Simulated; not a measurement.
The numbers below are computed, except where a source is named.
Fl, 114 electrons, occupied as [Rn] 5f14 6d10 7s2 7p2 (a chosen configuration; the ground configuration is not known). Code: a radial shooting solver on a logarithmic mesh with Libxc functionals. Model: Dirac Kohn-Sham, LDA (Slater exchange, Perdew-Wang correlation), spin-unpolarised, spherical densities, point nucleus; open shells are shared between the two j in proportion to 2j + 1.

Unscreened Slater integrals over Kohn-Sham orbitals (hartree). Large and small components are both included.

F0(7p3/2,7p3/2): 0.22990
F2(7p3/2,7p3/2): 0.12052
F0(7p3/2,7p1/2): 0.26644
G2(7p3/2,7p1/2): 0.11147
F0(7p3/2,6d5/2): 0.29100
F2(7p3/2,6d5/2): 0.085060
G1(7p3/2,6d5/2): 0.035492
G3(7p3/2,6d5/2): 0.027934
F0(7p3/2,7s1/2): 0.28050
G1(7p3/2,7s1/2): 0.10224
F0(7p1/2,7p1/2): 0.33565
F0(7p1/2,6d5/2): 0.39953
G3(7p1/2,6d5/2): 0.090650
F0(7p1/2,7s1/2): 0.36914
G1(7p1/2,7s1/2): 0.24046
F0(6d5/2,6d5/2): 0.56366
F2(6d5/2,6d5/2): 0.29904
F4(6d5/2,6d5/2): 0.20058
F0(6d5/2,7s1/2): 0.46757
G2(6d5/2,7s1/2): 0.17116
F0(7s1/2,7s1/2): 0.41713

Run time: the run behind this took 0.33 s (wall time) on one thread of Arm Neoverse N1. The host was shared with other jobs.
